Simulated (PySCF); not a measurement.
PySCF was given this input:
```python
from pyscf import gto, scf, dft

mol = gto.M(
    atom='''
O     2.617185    0.519148   -0.010824
C     1.426228    0.282908   -0.005899
C     0.411737    1.354708    0.041550
C    -0.897307    1.095045    0.046964
C    -1.426228   -0.282908    0.005899
O    -2.617185   -0.519148    0.010824
C    -0.411737   -1.354708   -0.041550
C     0.897307   -1.095045   -0.046964
H     0.796049    2.364949    0.071695
H    -1.637875    1.882153    0.081761
H    -0.796049   -2.364949   -0.071695
H     1.637875   -1.882153   -0.081761
''',
    basis='sto-3g',
    charge=0,
    spin=0,
    verbose=4,
)

mf = dft.RKS(mol)
mf.xc = 'wb97x_v'
mf.kernel()
```

Problem. What does this run give for the HOMO energy, Mulliken (on the basis functions themselves) charges in atom order?

Solution. 
The HOMO energy is -6.97 eV. The Mulliken (on the basis functions themselves) charges in atom order is O1 -0.17, C2 0.15, C3 -0.09, C4 -0.09, C5 0.15, O6 -0.17, C7 -0.09, C8 -0.09, H9 0.09, H10 0.09, H11 0.09, H12 0.09.
